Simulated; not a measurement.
Reactions of C3H6OSi (`C#C[SiH2]CO`).

Isolated molecules relaxed with PBE0-D4/def2-TZVP; ΔE leaves out vibrations. CCSD(T)/CBS is the MP2 limit (def2-TZVPP, def2-QZVPP) plus CCSD(T) − MP2 in def2-TZVPP, frozen cores. This one scheme is used for every species. DFT in def2-TZVPP. One conformer a species, not always the lowest.

| reaction | CCSD(T)/CBS(def2) (kJ/mol) |
| --- | --- |
| `C#C[SiH2]CO` + H–F → `OC[SiH2]F` + `C#C` | -90 |
| `C#C[SiH2]CO` + `C#N` → `C#C[SiH2]C#N` + CH₃OH | -49 |
| `C#C[SiH2]CO` + `BN` → `BN[SiH2]CO` + `C#C` | ? |
| `C#C[SiH2]CO` + `BO` → `BO[SiH2]C#C` + CH₃OH | ? |
| `C#C[SiH2]CO` + `N=CF` → `OC/N=C\F` + `C#C[SiH3]` | 22 |
| `C#C[SiH2]CO` + `NBCl` → `OCNBCl` + `C#C[SiH3]` | 33 |

Question: Fill in the missing values. (An estimate is asked.)

Answer: Computed: `C#C[SiH2]CO` + `BN` → `BN[SiH2]CO` + `C#C`: -0.1 kJ/mol; `C#C[SiH2]CO` + `BO` → `BO[SiH2]C#C` + CH₃OH: -99.1 kJ/mol.

Largest T1 diagnostic: 0.014, for `C#N`.

Wall times of runs on species here: PBE0-D4/def2-TZVP vibrational analysis (14 runs), 1.2 s to 2.9 min each. They ran on 2 to 4 threads of various AMD EPYC, Arm Neoverse and Intel Xeon processors (where recorded). Some shared hosts; development build.
